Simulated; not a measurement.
Reaction (ligand exchange at the Si–C bond): `[SiH3]/C=C\S` + `[NH2][Sc]([OH])[O][SiH3]` → `[NH2][Sc]([O][SiH3])[O][SiH3]` + `C=CS`

Gas-phase electronic energies from the program, PBE0-D4/def2-TZVP geometries. CBS: MP2 limit from def2 TZ/QZ plus the TZ coupled-cluster correction, frozen cores. This one scheme is used for every species. DFT in def2-TZVPP. HSE06 is defined as in plane-wave codes. For Sc outer-core shells are correlated without core-valence functions, which leaves a few kJ/mol of doubt a bond. Scalar relativity is left out up to krypton. Each species was taken in one conformer, which may not be the lowest.

```
             level  ΔE (kJ/mol)  difference from CCSD(T)/CBS
           BLYP-D4       -102.4                          8.8
          HSE06-D4        -99.4                         11.8
           ωB97M-V       -106.8                          4.4
               PBE        -94.7                         16.5
            revPBE        -98.3                         12.9
           LC-ωPBE       -106.1                          5.1
      MP2/def2-SVP       -113.3                         -2.1
     HF/def2-QZVPP       -141.4                        -30.2
    MP2/def2-QZVPP       -109.8                          1.4
SCS-MP2/def2-QZVPP       -116.5                         -5.3
       CCSD(T)/CBS       -111.2                            0
```

Largest T1 diagnostic among the species: 0.015.

From BLYP to BHLYP (50 % exact exchange), in def2-TZVPP and without D4, ΔE moves by −13.0 kJ/mol. In def2-TZVPP, CCSD(T) changes the Hartree–Fock value by +28.1 kJ/mol (the triples alone add +4.7 kJ/mol) and MP2 changes it by +30.2 kJ/mol.

CCSD(T)/CBS has its own doubt, a few kJ/mol and more with outer-core shells, so smaller differences from it don't rank the levels.

Wall times of runs on species here (7 to 14 atoms): CCSD(T)/def2-SVP single point (4 runs), 0.5 to 6.5 s each on 2 to 4 threads, plus one NVIDIA H100 GPU for 2 of the runs; CCSD(T)/def2-QZVPP single point, 5.6 min on 4 threads. They ran on various AMD EPYC, Arm Neoverse and Intel Xeon processors. The hosts and some GPUs were shared, and the program was a development build.
